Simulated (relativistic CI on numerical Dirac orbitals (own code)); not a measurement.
# Cf IV: what numerical and physical settings do to a radial Dirac CI calculation

Reference input:

```
atom Cf  Z=98  charge=3  electrons=95
nucleus A=251  rms_radius_fm=5.8435
hamiltonian dirac-coulomb  breit=on  qed=on  c_scale=1
orbitals kli  potential=per-configuration
slater_scale 1
correlation none
mixing on
grid step=0.0125 r_max=64.9
scf mixing=0.4 start=green max_iterations=150 tolerance=2e-08 node_fill=0.05
configurations
  [Rn] 5f9
end
```

Computed lowest total energy -32976.83704 Ha, first excitation 7547.1 cm⁻¹, 13 SCF steps. Runs with settings changed; * marks those that are bad on purpose (the QED terms keep the true α when c is scaled):

| Changed | Outcome | Lowest level | ΔE (Ha) | First excitation (cm⁻¹) | SCF steps | Message |
| --- | --- | --- | --- | --- | --- | --- |
| SCF tolerance 1e-06 | converged | 5f9 6H°_15/2 | 1.49e-07 | 7547.1 | 11 |  |
| Breit term off | converged | 5f9 6H°_15/2 | -47.5 | 7888.2 | 13 |  |
| speed of light × 0.8, SCF mixing 0.05 | converged | 5f9 6H°_15/2 | -3240 | 7957.1 | 23 |  |
| Slater scale 1.2, QED terms off | converged | 5f9 6H°_15/2 | -33.9 | 7208.0 | 13 |  |
| end of the grid at 1.95 bohr * | not converged |  |  |  | 30 | SCF of 1s2 2s2 2p6 3s2 3p6 3d10 4s2 4p6 4d10 4f14 5s2 5p6 5d10 5f9 6s2 6p6 stopped: an orbital could not be found |
| SCF tolerance 1e-14 * | converged | 5f9 6H°_15/2 | -1.35e-09 | 7547.1 | 51 |  |

With so few configurations and no correlation, terms lie too far apart (by 10 to 50 % near neutrality), their order can be wrong, and levels of other configurations are missing.
